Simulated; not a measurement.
Reactions of CH3ClFISi (`C[Si](F)(Cl)I`).

Program: an electronic-structure code. Geometries: PBE0-D4/def2-TZVP. ΔE: electronic, gas phase. CCSD(T)/CBS is the MP2 limit (def2-TZVPP, def2-QZVPP) plus CCSD(T) − MP2 in def2-TZVPP, frozen cores. This one scheme is used for every species, atoms too. For atomizations the MP2-based limit and the directly extrapolated one differ by several kJ/mol either way, and by 10 to 25 for some Ge, Se and Sn compounds, so smaller differences from it don't rank the levels. Functionals use def2-TZVPP. Open shells (•) are unrestricted, without spin–orbit coupling. Spin–orbit coupling would lower the free atoms: a little for C, Cl, F, Si; strongly for I. def2 core potentials past Kr. For Br, I, Nb outer-core shells are correlated without core-valence functions, so the limit isn't a true one: a few kJ/mol of doubt a bond, and 10 to 20 or more in all where bonds break to atoms. Scalar relativity is left out up to krypton. Each species was taken in one conformer, which may not be the lowest.

```json
{"reaction": "`C[Si](F)(Cl)I` + HCl → `F[Si](Cl)(Cl)I` + CH₄", "ωB97M-V (kcal/mol)": "-19.3"}
{"reaction": "`C[Si](F)(Cl)I` + H–F → `F[Si](F)(Cl)I` + CH₄", "ωB97M-V (kcal/mol)": "-31.3"}
{"reaction": "`C[Si](F)(Cl)I` + `[OH][Nb]([OH])([OH])([Cl])[Cl]` → `C[O][Nb]([OH])([OH])([Cl])[Cl]` + `F[SiH](Cl)I`", "ωB97M-V (kcal/mol)": "20.9"}
{"reaction": "`C[Si](F)(Cl)I` + HBr → `C[Si](F)(Cl)Br` + HI", "ωB97M-V (kcal/mol)": "-3.6"}
{"reaction": "`C[Si](F)(Cl)I` → C• + Cl• + F• + 3 H• + I• + Si•", "ωB97M-V (kcal/mol)": "694.2"}
{"reaction": "`C[Si](F)(Cl)I` → `ClI` + `C[Si]F`", "ωB97M-V (kcal/mol)": "109.5"}
{"reaction": "`C[Si](F)(Cl)I` → `FI` + `C[Si]Cl`", "ωB97M-V (kcal/mol)": "136.4"}
{"reaction": "`C[Si](F)(Cl)I` + `C#[C][Al]([Cl])[Cl]` → `C#C[Si](C)(F)Cl` + `[Cl][Al]([Cl])[I]`", "ωB97M-V (kcal/mol)": "-9.6"}
{"reaction": "`C[Si](F)(Cl)I` + `C1=CCCCC1` → `CC1=CCCCC1` + `F[SiH](Cl)I`", "ωB97M-V (kcal/mol)": "11.6"}
{"reaction": "`C[Si](F)(Cl)I` + HCl → `C[Si](Cl)(Cl)I` + H–F", "ωB97M-V (kcal/mol)": "11.1"}
```

(1) Give the CCSD(T)/CBS values in the same order. (An estimate is asked.)

Largest T1 diagnostic: 0.021, for `C[O][Nb]([OH])([OH])([Cl])[Cl]`.

## Answers

(1) The program gave: -19.1, -30.4, 19.3, -2.8, 697.3, 111.1, 139.6, -10.0, 11.1, 9.9 kcal/mol.

Wall times of runs on species here (2 to 19 atoms): PBE0-D4/def2-TZVPP single point (22 runs), 0.15 to 15 s each on 2 to 4 threads, plus one NVIDIA H100 GPU for 3 of the runs; B97M-V/def2-TZVPP single point (21 runs), 0.45 to 17 s each on 2 to 4 threads, plus one NVIDIA H100 GPU for 2 of the runs; PBE0-D4/def2-TZVP relaxation (22 runs), 0.65 to 58 s each on 2 to 4 threads, plus one NVIDIA H100 GPU for 3 of the runs; PBE0-D4/def2-TZVP vibrational analysis (20 runs), 1.2 s to 3.4 min each on 2 to 4 threads, plus one NVIDIA H100 GPU for one of the runs. They ran on various AMD EPYC, Arm Neoverse and Intel Xeon processors (where recorded). Some hosts and some GPUs were shared with other jobs. The program was a development build.
